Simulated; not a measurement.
Relaxations of different proposals for one formula. SiO(CH3)2. Multiplicity 1 throughout.

Calculation: PBE/def2-TZVP, restricted.

```csv
,start,first stationary point,final structure,point group,ΔE (kcal/mol)
A,"pyramidal, angles summing to 284°",minimum,"same bonds, trigonal planar",C2v,0.0
B,trigonal planar,minimum,"same bonds, trigonal planar",C2v,0.0
C,"T-shaped, trans C/O","first-order saddle (Cs; trigonal planar; against the end: another conformation, C–Si–C–H torsions 0/59/122/180° against 59/180°)","same bonds, trigonal planar",C2v,0.0
D,"T-shaped, trans C/C","first-order saddle (Cs; trigonal planar; against the end: another conformation, C–Si–C–H torsions 0/59/122/180° against 59/180°)","same bonds, trigonal planar",C2v,0.0
```

A symmetric start tends to keep its symmetry and may stop on a saddle point; such points were followed down their imaginary modes. ΔE is the electronic energy of the final structure above the lowest one found. Bonds are judged by distance (1.2 times the sum of covalent radii, 1.32 for bridging hydrogen, 1.5 where pieces are held stiffly; atoms across a flat four-ring of two O, N, S or halogen bridges, and doubly bridged s-block atoms, are not joined). These are local relaxations, not a global search.
